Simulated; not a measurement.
Reactions of `O=COCF`.

Program: an electronic-structure code. Geometries: PBE0-D4/def2-TZVP. ΔE: electronic, gas phase. CCSD(T)/CBS is the MP2 limit (def2-TZVPP, def2-QZVPP) plus CCSD(T) − MP2 in def2-TZVPP, frozen cores. This one scheme is used for every species. DFT in def2-TZVPP. B3LYP here is the variant with VWN-RPA as its local correlation; programs differ in this. Elements past krypton have def2 core potentials. For Te outer-core shells are correlated without core-valence functions, which leaves a few kJ/mol of doubt a bond. Each species was taken in one conformer, which may not be the lowest.

```
                                                reaction  r2SCAN-D4 (eV)  CCSD/CBS(def2) (eV)  B3LYP-D4 (eV)
                    `O=COCF` + H₂Te → `FC[TeH]` + `O=CO`           -0.13                -0.15          -0.14
         `O=COCF` + `OC[SiH2]O` → `O=CO[SiH2]CO` + `OCF`           -0.03                -0.07          -0.07
`O=COCF` + `[SiH3][SiH2]S` → `FC[SiH]([SiH3])S` + `O=CO`           -0.35                -0.36          -0.37
                           `O=COCF` + H₂ → `COC=O` + H–F           -0.79                -0.96          -0.82
     `O=COCF` + `C=CN[SiH3]` → `C=CN([SiH3])C=O` + `OCF`           -0.14                -0.16          -0.15
                         `O=COCF` + H₂O → `O=COCO` + H–F           -0.14                -0.15          -0.12
```

Task: Give the CCSD(T)/CBS values in the same order. (An estimate is asked.)

Result: the program gave: -0.17, -0.06, -0.36, -0.93, -0.18, -0.17 eV.

Largest T1 diagnostic: 0.016, for `O=CO`.

Wall times of runs on species here (2 to 13 atoms): PBE0-D4/def2-TZVPP single point (16 runs), 0.05 to 6 s each on 2 to 4 threads; PBE0-D4/def2-TZVP vibrational analysis (13 runs), 0.15 s to 4.2 min each on 2 to 4 threads, plus one NVIDIA H100 GPU for one of the runs. They ran on various AMD EPYC, Arm Neoverse and Intel Xeon processors (where recorded). Some hosts and some GPUs were shared, and the program was a development build.
